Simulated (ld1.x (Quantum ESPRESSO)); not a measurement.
# Pseudopotential generation for nickel: PAW, PBE, scalar-relativistic.

```json
{
 "Element": "Ni (Z = 28)",
 "Generator": "ld1.x (Quantum ESPRESSO) 7.5",
 "Type": "PAW",
 "Functional": "PBE",
 "Relativity": "scalar-relativistic",
 "Frozen core": "[Ne]",
 "Valence charge": "18",
 "Reference configuration": "3s2 3p6 3d8 4s0.5 4p0 (charge +1.5)",
 "Partial waves": "3s (bound): rcut 1.30, rcutus 1.45 bohr; 4s (bound): rcut 1.30, rcutus 1.45 bohr; 3p (bound): rcut 1.10, rcutus 1.40 bohr; 4p (bound, empty): rcut 1.10, rcutus 1.40 bohr; 3d (bound): rcut 1.00, rcutus 1.05 bohr; 3d channel at -0.25 Ry: rcut 1.00, rcutus 1.05 bohr",
 "Local potential": "all-electron potential smoothed inside 1.15 bohr (lloc = -1)",
 "Core correction": "Bessel-smoothed model core inside 0.60 bohr",
 "Augmentation charge": "PSQ, inside the norm-conserving radii"
}
```

All-electron outer shells of the reference configuration (PBE, scalar-relativistic, ld1.x):

| shell | level (eV) | outermost node (bohr) | outermost maximum (bohr) |
| --- | --- | --- | --- |
| 2p | -858.71 | – | 0.16 |
| 3s | -125.29 | 0.30 | 0.64 |
| 3p | -85.64 | 0.27 | 0.65 |
| 3d | -22.99 | – | 0.63 |
| 4s | -17.32 | 0.91 | 2.08 |
| 4p | -11.21 | 0.99 | 2.54 |

(1) Is the overlap operator S = 1 + Σ q|β⟩⟨β| positive definite (Bessel basis up to 400 Ry)?

## Answers

(1) No: its lowest eigenvalue is -0.295, in the p channel, so the generalised eigenproblem breaks down once the basis is large enough.

Its largest configuration-test error is +3.3 meV (3s2 3p6 3d9 4s1 4p0). Test run stopped at test 6 of 7 (negative rho).

The ghost test of this file was not conclusive. Its overlap operator is not positive definite in a basis up to 400 Ry (lowest eigenvalue s -0.01, p -0.30), so the file is unfit for use: the generalised eigenproblem breaks down once the basis is large enough, and its test numbers describe a broken file.

Timing: the run behind this took 5.5 s on one thread (processor not recorded).
